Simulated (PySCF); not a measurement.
C₅H₆O₂, SMILES C(C#C)C1OCO1.

Geometry optimised at PBE0-D3(BJ)/def2-SVP. The structure was generated by enumeration, and PubChem lists no compound with its InChIKey, so it may never have been made. Other conformers were not sampled.

Two levels are set side by side: TDA-PBE/def2-SVPD (PySCF) and TDA-B3LYP/def2-SVPD (PySCF). Vertical, same geometry. The lowest singlet is HOMO→LUMO 98 % with PBE and HOMO→LUMO 87 % with the other functional; states are paired by order. Differences are taken from unrounded values.

```tsv
quantity	TDA-B3LYP	TDA-PBE	TDA-PBE minus TDA-B3LYP
lowest singlet excitation (eV)	6.42	5.55	-0.87
lowest triplet excitation (TDA) (eV)	5.33	5.22	-0.11
```

Functionals without exact exchange tend to place singlet excitations lower, as here. Differences between two approximate levels are no errors against the true value.

Rough cost on one machine, each run with all the roots and properties that it gave: TDA-B3LYP against TDA-PBE about 2 times.
